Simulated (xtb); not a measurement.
F$_{3}$Fe (SMILES [F][Fe]([F])[F]), sextet, from a rough starting geometry (GFN-xTB shapes and energies of metal compounds can be far from the true ones).

Input for xtb:
```
$ xtb mol.xyz --gfn 2 --uhf 5 --opt vtight --json

# file mol.xyz
4

Fe    -0.00607912    -0.04197245    -0.00479179
F     -1.54197777    -0.91737949     0.02613352
F     -0.02570526     1.71196358    -0.67050592
F      1.55303230    -0.70685732     0.65206901
```

Problem. What does this run give for the dipole moment, total energy at the end of the optimisation?

Solution. 
The dipole moment is 5.43 D and the total energy at the end of the optimisation comes out as -17.4026 Eh. The dipole comes from a false shape: GFN2-xTB bends the molecule into a pyramid, while real FeF$_{3}$ is planar and has no dipole moment by symmetry.
